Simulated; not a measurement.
One start relaxed at several levels (unnamed code in def2-TZVP with def2 ECPs; PBE unrestricted, r2SCAN unrestricted, B3LYP (VWN5) unrestricted, PBE0 unrestricted): PtS, multiplicity 1.

```xyz
2

Pt    -0.0156    -0.0382    -1.0799
S      0.0156     0.0382     1.0799
```
Charge 0, spin multiplicity 1.

Bonds are judged by distance (1.2 times the sum of covalent radii, 1.32 for bridging hydrogen, 1.5 where pieces are held stiffly; atoms across a flat four-ring of two O, N, S or halogen bridges, and doubly bridged s-block atoms, are not joined).

The multiplicity alone is fixed; the levels may sit in different spatial states. CCSD(T) was run as well and is left out as doubtful (T1 = 0.065).

```csv
level,first stationary point,lowering from it (kcal/mol),final structure,point group,Pt–S bonds (Å),lowest mode (cm⁻¹),"rough cost (core-s, shared machine)"
PBE,minimum,0.0,same bonds,C∞v,2.060,507,80
r2SCAN,minimum,0.0,same bonds,C∞v,2.044,527,200
B3LYP (VWN5),minimum,0.0,same bonds,C∞v,2.066,503,70
PBE0,minimum,0.0,same bonds,C∞v,2.043,529,80
```

Spin–orbit coupling is left out, which matters for heavy atoms.
PBE: At this level the state lies 4.97 kcal/mol above the end found at multiplicity 3.
PBE, B3LYP (VWN5): With <S²> = 1.01, this M_S = 0 solution mixes singlet and triplet and is not a pure singlet.
r2SCAN: At this level the state lies 5.81 kcal/mol above the end found at multiplicity 3.
r2SCAN, PBE0: With <S²> = 1.02, this M_S = 0 solution mixes singlet and triplet and is not a pure singlet.
B3LYP (VWN5): At this level the state lies 5.15 kcal/mol above the end found at multiplicity 3.
PBE0: At this level the state lies 5.69 kcal/mol above the end found at multiplicity 3.
